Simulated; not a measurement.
Program: an electronic-structure code. Geometries: PBE0-D4/def2-TZVP. ΔE: electronic, gas phase. CCSD(T)/CBS is the MP2 limit (def2-TZVPP, def2-QZVPP) plus CCSD(T) − MP2 in def2-TZVPP, frozen cores. This one scheme is used for every species. Functionals use def2-TZVPP. One conformer a species, not always the lowest.

`C#CBCO` + `CCl` → `OCBCl` + `C#CC`  (formal exchange of groups at a B–C bond)

Problem. Is it downhill or uphill in electronic energy at CCSD(T)/CBS, and by how much? (An estimate is asked.)

Solution. The calculation gave: Downhill: ΔE = -90.4 kJ/mol.

Problem. What do these levels give: PBE-D4, BHLYP-D4, CAM-B3LYP-D4, ωB97M-V, revPBE, CAM-B3LYP, LC-ωPBE, RPA@PBE/def2-TZVPP, MP2/def2-TZVPP, CCSD(T)/def2-TZVPP, HF/CBS(def2), CCSD/CBS(def2)? (An estimate is asked.)

Solution. Computed: PBE-D4 -90.3, BHLYP-D4 -91.0, CAM-B3LYP-D4 -92.1, ωB97M-V -92.6, revPBE -87.2, CAM-B3LYP -92.3, LC-ωPBE -99.2, RPA@PBE/def2-TZVPP -86.6, MP2/def2-TZVPP -96.4, CCSD(T)/def2-TZVPP -92.4, HF/CBS(def2) -88.4, CCSD/CBS(def2) -91.0 kJ/mol.

Largest T1 diagnostic among the species: 0.013.

Leaving LDA and LC-ωPBE aside and taking each functional with its dispersion term where it has one, the values, not all of them listed here, spread over 13.2 kJ/mol, from PBE-QIDH to BLYP-D4. LDA lies −10.6 kJ/mol from PBE without D4. From BLYP to BHLYP (50 % exact exchange), in def2-TZVPP and without D4, ΔE moves by −7.5 kJ/mol.

Wall-clock times of runs on species here (5 to 10 atoms): BLYP-D4/def2-TZVPP single point (4 runs), 0.6 to 3.1 s each; CAM-B3LYP-D4/def2-TZVPP single point (4 runs), 0.85 to 3.9 s each; PBE0-D4/def2-TZVP relaxation (4 runs), 4.9 to 42 s each; PBE0-D4/def2-TZVP vibrational analysis (4 runs), 16 s to 3 min each. They ran on 2 to 4 threads of Arm Neoverse V1 (where recorded). Some hosts were shared, and the program was a development build.
